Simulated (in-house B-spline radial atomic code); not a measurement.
Fl³⁺. Computed with a B-spline radial atomic code. Model: all-electron spherical atom, spin shells full or empty, radial basis limit, no spin-orbit coupling, Breit or QED, empty-state partial waves extrapolated as (l+1/2)^-4, RPA, G0W0 and static COHSEX of the highest shell as one setting changes (uncorrelated shells keep exact exchange).

Configuration taken from the isoelectronic series.

Empty levels are discrete states of a finite basis, so the steps are uneven.

Without the two-electron picture change, core correlation of heavy ions comes too large.

Given: element Fl; charge 3; filled core Rn; hamiltonian one-electron scalar X2C; mean-field start Hartree-Fock; highest l of empty states 9; nuclear rms radius 6.1036 fm; lowest nl shells left uncorrelated 0; highest mean-field shell 7s up; box radius 14.14 bohr.

Shell: 5f 7 7, 6d 5 5, 7s 1 0 (electrons up and down).

```
highest empty level kept (hartree)  RPA correlation energy (hartree)  G0W0 level (eV)  G0W0 minus most complete (meV)  COHSEX level (eV)  linearised minus solved G0W0 (meV)
                              5.33                           -1.1861          -45.846                           618.6            -46.794                                -0.2
                             10.67                           -1.8427          -46.073                           391.8             -47.29                                -0.3
                             18.67                           -2.4164          -46.199                           265.4             -47.58                                -0.3
                                32                           -3.1058          -46.303                           161.4             -47.82                                -0.4
                             53.33                           -3.8491          -46.352                           112.4            -47.936                                -0.4
                                96                           -4.8466          -46.402                            62.7            -48.051                                -0.4
                               160                           -5.8278           -46.43                            34.4             -48.12                                -0.4
                               320                           -6.9906          -46.448                            16.3            -48.165                                -0.5
                               640                           -8.0141          -46.456                               8            -48.187                                -0.5
                            1333.3                                 ?                ?                               ?                  ?                                   ?
                              3200                                 ?                ?                               ?                  ?                                   ?
                             10667                            -10.02          -46.464                               0            -48.213                                -0.5
```

(1) What follows for highest empty level kept = 3200?

(2) What follows for highest empty level kept = 1333.3?

Answers

(1) RPA correlation energy -9.5049 hartree; G0W0 level -46.463 eV; G0W0 minus most complete 1.4 meV; COHSEX level -48.208 eV; linearised minus solved G0W0 -0.5 meV.

(2) RPA correlation energy -8.7416 hartree; G0W0 level -46.461 eV; G0W0 minus most complete 3.9 meV; COHSEX level -48.2 eV; linearised minus solved G0W0 -0.5 meV.

Time and hardware: 12 timed runs behind this took 5.6 to 13 s of wall time each (median 10 s), on one thread of Arm Neoverse N1. The hosts were shared with other jobs, which can slow a run.
